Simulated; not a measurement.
Problem. Species: the protactinium ion Pa32+. Configuration: [Kr] 4d10 4f13. Method: non-relativistic Kohn-Sham, LDA (Slater exchange, Perdew-Wang correlation), spin-unpolarised, spherical densities, point nucleus; relativity is left out, which matters for an element this heavy; computed with a radial shooting solver on a logarithmic mesh with Libxc functionals. Some entries of the table are withheld. Estimate them.

orbital  occ.  eigenvalue (Ry)  r(max) (bohr)
1s          2        -7284.129        0.01104
2s          2              (1)        0.05974
2p          6        -1277.488        0.04622
3s          2        -381.3989         0.1615
3p          6        -361.5812         0.1512
3d         10        -324.5197            (2)
4s          2              (3)            (4)
4p          6              (5)         0.3462
4d         10        -117.2092         0.3326
4f         13              (6)         0.2798

Solution. 
(1) 2s eigenvalue (Ry): -1318.051
(2) 3d r(max) (bohr): 0.1178
(3) 4s eigenvalue (Ry): -143.4001
(4) 4s r(max) (bohr): 0.3500
(5) 4p eigenvalue (Ry): -134.2454
(6) 4f eigenvalue (Ry): -93.77786

Timing: the calculation behind this took 0.08 s of wall time on one thread (processor not recorded).
